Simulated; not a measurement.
The curium ion Cm13+, configuration [Hg] 5f(5/2: 2, 7/2: 0) 6p(1/2: 1, 3/2: 0) (not the ground configuration). Method: Dirac Kohn-Sham, BLYP, spin-unpolarised, spherical densities, finite nucleus; Fermi nuclear charge, rms radius 5.8153 fm; computed with a radial shooting solver on a logarithmic mesh with Libxc functionals.

Unscreened Slater integrals over Kohn-Sham orbitals (hartree). Large and small components are both included. Empty in this configuration: 5f7/2.

integral,value
"F0(5f5/2,5f5/2)",0.94947
"F2(5f5/2,5f5/2)",0.49393
"F4(5f5/2,5f5/2)",0.33181
"F0(5f5/2,6p1/2)",0.79171
"G2(5f5/2,6p1/2)",0.22454
"F0(5f5/2,6s1/2)",0.82268
"G3(5f5/2,6s1/2)",0.22704
"F0(5f5/2,5d5/2)",1.0306
"F2(5f5/2,5d5/2)",0.52727
"F4(5f5/2,5d5/2)",0.35282
"G1(5f5/2,5d5/2)",0.65054
"G3(5f5/2,5d5/2)",0.40997
"G5(5f5/2,5d5/2)",0.29575
"F0(5f5/2,5f7/2)",0.94344
"F2(5f5/2,5f7/2)",0.49096
"F4(5f5/2,5f7/2)",0.32984
"G2(5f5/2,5f7/2)",0.49016
"G4(5f5/2,5f7/2)",0.32939
"G6(5f5/2,5f7/2)",0.24552
"F0(6p1/2,6p1/2)",0.71179
"F0(6p1/2,6s1/2)",0.73109
"G1(6p1/2,6s1/2)",0.50862
"F0(6p1/2,5d5/2)",0.83035
"G3(6p1/2,5d5/2)",0.11956
"F0(6p1/2,5f7/2)",0.78878
"G4(6p1/2,5f7/2)",0.17910
"F0(6s1/2,6s1/2)",0.75281
"F0(6s1/2,5d5/2)",0.86676
"G2(6s1/2,5d5/2)",0.16003
"F0(6s1/2,5f7/2)",0.81934
"G3(6s1/2,5f7/2)",0.23208
"F0(5d5/2,5d5/2)",1.1413
"F2(5d5/2,5d5/2)",0.60709
"F4(5d5/2,5d5/2)",0.41634
"F0(5d5/2,5f7/2)",1.0225
"F2(5d5/2,5f7/2)",0.52115
"F4(5d5/2,5f7/2)",0.34802
"G1(5d5/2,5f7/2)",0.64103
"G3(5d5/2,5f7/2)",0.40368
"G5(5d5/2,5f7/2)",0.29120
"F0(5f7/2,5f7/2)",0.93755
"F2(5f7/2,5f7/2)",0.48825
"F4(5f7/2,5f7/2)",0.32811
"F6(5f7/2,5f7/2)",0.24459

Run time: the calculation behind this needed 0.22 s of wall time on one thread (processor not recorded).
